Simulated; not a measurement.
Final energies of PtCl2 in kcal/mol relative to the state "triplet", each level at its own relaxed geometry (unnamed code in def2-TZVP with def2 ECPs; open shells unrestricted; singlets unrestricted at r2SCAN, unrestricted at B3LYP (VWN5), unrestricted at PBE0). An optimiser finds the nearest stationary point, so a lower structure may exist.

A dagger marks a broken-symmetry M_S = 0 solution, which mixes the singlet with higher spin states; where it is the zero, the whole column rests on it.

The multiplicity alone is fixed; the levels may sit in different spatial states of the open shells.

The structure taken as zero, at PBE0/def2-TZVP with def2 ECPs:

```xyz
3

Pt     0.0000     0.0000    -0.0004
Cl     2.1553     0.0336     0.0290
Cl    -2.1554    -0.0336    -0.0285
```
Charge 0, spin multiplicity 3.

| state | ends at PBE0 as | r2SCAN | B3LYP (VWN5) | PBE0 |
|---|---|---|---|---|
| quintet | bonds of the start, bent, 102° (C2v) | 79.8 | 84.8 | [?] |
| triplet | bonds of the start, linear (D∞h) | 0.0 | 0.0 | 0.0 |
| singlet | bonds of the start, linear (D∞h) | 6.5† | 5.7† | 6.1† |

Task: Estimate the withheld PBE0 energies.

Result: 
- quintet, PBE0: 86.8

Spin–orbit coupling is left out, which matters for heavy atoms.
singlet at PBE0: With <S²> = 1.01, this M_S = 0 solution mixes singlet and triplet and is not a pure singlet.
